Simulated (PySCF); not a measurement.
Species: C2H7NSi.
SMILES with atom numbers: `[CH3:1]/[N:2]=[CH:3]/[SiH3:4]`

The computed photoelectron lines, unassigned: C 1s: 291.09 (area 1), 291.40 (area 1) eV; N 1s: 404.71 eV; Si 1s: 1846.33 eV; Si 2p3/2: 106.64 eV.

Computed, not measured: delta-SCF UKS SCAN, pcX-2 on the ionised atom, pcseg-1 elsewhere, spin-free X2C (PySCF). Geometry: GFN2-xTB; no solvent, vibrations or thermal averaging.

Problem. Which carbon gives which C 1s line?

Solution. 291.09 eV: C3 (C=N carbon); 291.40 eV: C1 (N-methyl carbon). The listed C 1s values span 0.31 eV, from C3 (bonded to N (double bond), H and Si) to C1 (bonded to N and 3 H).

Bonded neighbours of each site: C1: N and 3 H; N2: C (double bond) and C; C3: N (double bond), H and Si; Si4: C and 3 H.

Problem. Which photon energy gives electrons from Si 2p3/2 of Si4 a kinetic energy of 50 eV, and what is their de Broglie wavelength?

Solution. hν = 106.64 + 50 = 156.64 eV, recoil neglected; λ = 12.264 Å/√(E/eV) = 1.73 Å.

The 2p values add to the ΔSCF energy of one spin-free hole a correction within the shell (spin–orbit coupling, ligand field). 2p1/2 minus 2p3/2 (ligand field included): Si 0.62 eV.

Cost: the PySCF run behind this (11 atoms in its input) took 26 s (wall time) on one thread (processor not recorded).
